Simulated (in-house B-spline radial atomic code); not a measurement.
## BP86 excitations of Ts VI (Ts5+)

Method: BP86. Computed with an all-electron radial atomic-structure program (B-spline basis): linear response of the closed shell [Rn] 5f14 6d10 7s2 with the functional's adiabatic kernel; scalar-relativistic (spin-free one-electron X2C), finite nucleus, no spin-orbit coupling, no double excitations, S, P, D and F terms only; shells from n = 5 respond. Only terms of natural parity with L up to 3 were computed.

The configuration is carried over from the isoelectronic series.

Spin-orbit coupling is strong here, so these LS terms don't match observed levels.

Command:
```bash
python run_td.py task.json out
```
Settings (radii: box in bohr, nucleus in fm):
```
Z                        117
electrons                112
configuration            [Rn] 5f14 6d10 7s2
hamiltonian              x2c
method                   b88,p86
box_radius               16.35
rms_radius               6.1289
intervals                69
```

Run time, properties included: 5.2 s on 1 thread of Arm Neoverse N1, on a shared host.

The lowest states, in the order of their Tamm-Dancoff energies; the method's threshold (minus the highest occupied level) is 71.68 eV. Labels give the largest channel, * marks a mixed state, and oscillator strengths are full-response dipole values. Semilocal kernels can invert the small singlet-triplet splittings of Rydberg terms. Energies in eV:

| state | full response | Tamm-Dancoff | oscillator strength |
| --- | --- | --- | --- |
| 7s → 7p 3P | 21.950 | 22.000 | - |
| 7s → 7p 1P | 24.309 | 24.572 | 1.38 |
| 6d → 7p 3P | 31.11 | 31.14 | - |
| 6d → 7p 3F | ? | ? | - |
| 6d → 7p 1F | 31.86 | 31.86 | - |
| 6d → 7p 1P | 33.18 | 33.36 | 1.66 |
| 7s → 6f 3F | 39.09 | 39.13 | - |
| 7s → 8s 3S | 39.73 | 39.74 | - |
| 7s → 6f 1F | 40.18 | 40.20 | - |
| 7s → 8s 1S | ? | ? | - |
| 7s → 7d 3D | 40.69 | 40.70 | - |
| 7s → 7d 1D | 40.91 | 40.92 | - |
| 7s → 8p 3P | 47.04 | 47.05 | - |
| 7s → 8p 1P | 47.26 | 47.26 | 0.0715 |
| 6d → 6f 3P | 47.87 | 47.90 | - |
| 6d → 6f 3F | 48.34 | 48.36 | - |
| 6d → 8s 3D | 48.71 | 48.71 | - |
| 6d → 8s 1D | 48.91 | 48.91 | - |
| 6d → 7d 3S | 49.32 | 49.34 | - |
| 6d → 6f 1F | 49.49 | 49.52 | - |
| 6d → 7d 3D | 49.83 | 49.84 | - |
| 6d → 7d 1D | 50.15 | 50.16 | - |

(1) Where does 7s → 8s 1S lie?

(2) Where does 6d → 7p 3F lie?

(3) How large is the singlet-triplet splitting of 7s → 7p (P terms) in Tamm-Dancoff?

(4) What polarisabilities and dispersion coefficient does the method give?

Results:

(1) At 40.23 eV in full response, 40.26 eV in Tamm-Dancoff.

(2) At 31.18 eV in full response, 31.21 eV in Tamm-Dancoff.

(3) 2.57 eV, from the unrounded values.

(4) Dipole 5.826 bohr³, quadrupole 11.03 bohr⁵, C6 41.63 hartree·bohr⁶ for two such species.
